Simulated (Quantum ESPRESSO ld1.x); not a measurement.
Results of a calculation; reference values are marked as such.
Task: All-electron atom: the neptunium ion Np20+ in [Xe] 4f14 5d5. Level of theory: Dirac Kohn-Sham, LDA (Slater exchange, Perdew-Zunger correlation), spin-unpolarised, spherical densities, point nucleus; open shells are shared between the two j in proportion to 2j + 1 (ld1.x of Quantum ESPRESSO 7.5). Some entries of the table are withheld. Estimate them.

| orbital | occ. | eigenvalue (eV) | r(max) (bohr) |
|---|---|---|---|
| 1s1/2 | 2 | -119291 | 0.0079 |
| 2s1/2 | 2 | -22726.8 | 0.048 |
| 2p1/2 | 2 | -21938.0 | 0.035 |
| 2p3/2 | 4 | -17899.5 | 0.043 |
| 3s1/2 | 2 | -6078.40 | 0.135 |
| 3p1/2 | 2 | (1) | (2) |
| 3p3/2 | 4 | (3) | (4) |
| 3d3/2 | 4 | (5) | 0.110 |
| 3d5/2 | 6 | (6) | 0.115 |
| 4s1/2 | 2 | -1871.12 | 0.300 |
| 4p1/2 | 2 | -1709.47 | (7) |
| 4p3/2 | 4 | -1462.71 | (8) |
| 4d3/2 | 4 | -1206.11 | 0.317 |
| 4d5/2 | 6 | -1160.66 | 0.327 |
| 4f5/2 | 6 | -823.107 | 0.277 |
| 4f7/2 | 8 | -811.015 | 0.281 |
| 5s1/2 | 2 | -725.419 | 0.611 |
| 5p1/2 | 2 | -659.811 | (9) |
| 5p3/2 | 4 | -593.390 | (10) |
| 5d3/2 | 2 | -493.327 | 0.729 |
| 5d5/2 | 3 | -481.983 | 0.746 |

Result: 
(1) 3p1/2 eigenvalue (eV): -5720.49
(2) 3p1/2 r(max) (bohr): 0.124
(3) 3p3/2 eigenvalue (eV): -4786.47
(4) 3p3/2 r(max) (bohr): 0.142
(5) 3d3/2 eigenvalue (eV): -4222.83
(6) 3d5/2 eigenvalue (eV): -4034.33
(7) 4p1/2 r(max) (bohr): 0.295
(8) 4p3/2 r(max) (bohr): 0.330
(9) 5p1/2 r(max) (bohr): 0.626
(10) 5p3/2 r(max) (bohr): 0.689

The run behind this took 0.88 s on one thread (processor not recorded).
